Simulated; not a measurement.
Candidate structures and what became of them. [B2HO2]+, drawn as O=BB=[OH+]. Multiplicity 1 throughout.

Atoms are numbered as in this geometry, which each start damages in one way:

```xyz
5

O      2.5514     0.0628    -0.4523
B      1.3951     0.0222    -0.2349
B     -0.2108    -0.0209     0.0487
O     -1.3901    -0.0233     0.2431
H     -2.3455    -0.0407     0.3954
```
Charge +1, spin multiplicity 1.

The numbers are results of PBE-D3(BJ)/def2-TZVP, restricted, not measurements.

```csv
,start,first stationary point,final structure,point group,ΔE (kcal/mol)
A,all coordinates scaled by 1.25,minimum,same bonds,C∞v,0.0
B,positions of B2 and O4 exchanged,minimum,B=B[O+]=O,C∞v,162.2
C,positions of O1 and B3 exchanged,minimum,"lost B–O; formed O–O (bonds: 1 B–B, 1 B–O, 1 H–O, 1 O–O)",Cs,193.0
D,bond O1-B2 stretched by 0.9 A,minimum,same bonds,C∞v,0.0
E,bond B3-O4 stretched by 0.9 A,minimum,same bonds,C∞v,0.0
F,all coordinates scaled by 0.88,minimum,same bonds,C∞v,0.0
```

ΔE is the electronic energy of the final structure above the lowest one found. Bonds are judged by distance (1.2 times the sum of covalent radii, 1.32 for bridging hydrogen, 1.5 where pieces are held stiffly; atoms across a flat four-ring of two O, N, S or halogen bridges, and doubly bridged s-block atoms, are not joined). These are local relaxations, not a global search.
